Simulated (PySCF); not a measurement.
Write Cartesian coordinates for Mo(NCH)(CO)5, `C#[N]->[Mo](<-[C-]#[O+])(<-[C-]#[O+])(<-[C-]#[O+])(<-[C-]#[O+])<-[C-]#[O+]` as optimised with PBE0-D3(BJ)/def2-SVP. (Singlet state.)

```
atom  x, y, z in Å
Mo1    0.0007   -0.0014   -0.3118
N2    -0.0034   -0.0094    1.8398
C3    -0.0096   -0.0145    2.9940
H4    -0.0171   -0.0190    4.0729
C5     0.0012    0.0052   -2.3059
O6     0.0005    0.0089   -3.4545
C7     2.0480   -0.0170   -0.3315
O8     3.1911   -0.0262   -0.3733
C9    -2.0467    0.0130   -0.3344
O10   -3.1897    0.0213   -0.3774
C11    0.0155    2.0462   -0.3211
O12    0.0238    3.1897   -0.3515
C13   -0.0131   -2.0486   -0.3323
O14   -0.0207   -3.1919   -0.3699
```

Any rigid rotation of these coordinates is as good. Atoms count from 1 in this order. The 5 C–Mo bonds span 1.994 Å (Mo1–C5) to 2.048 Å (Mo1–C11), a spread of 0.054 Å. Mo1 (molybdenum bonded to 5 C and N) is octahedral (the three widest angles are 179.9°, 179.2° and 178.8°, the others run from 89.4° to 90.7°).

Bonds between heavy atoms (Å): Mo1–N2 2.152, Mo1–C5 1.994, Mo1–C7 2.047, Mo1–C9 2.048, Mo1–C11 2.048, Mo1–C13 2.047, N2–C3 1.154, C5–O6 1.149, C7–O8 1.144, C9–O10 1.144, C11–O12 1.144, C13–O14 1.144.

Level of theory: PySCF, PBE0-D3(BJ)/def2-SVP geometry optimisation, gas phase, def2 core potentials past Kr.

Point group: C4v (tolerance 0.08 Å). No PBE0-D3(BJ)/def2-SVP frequencies stand behind this structure, so it isn't proved a minimum.

Time and hardware: the PBE0-D3(BJ)/def2-SVP geometry optimisation behind this (14 atoms in its input) took 5.9 min on one thread of Arm Neoverse V1, with a peak memory of 1.2 GiB. The host was shared, so the time is rough.
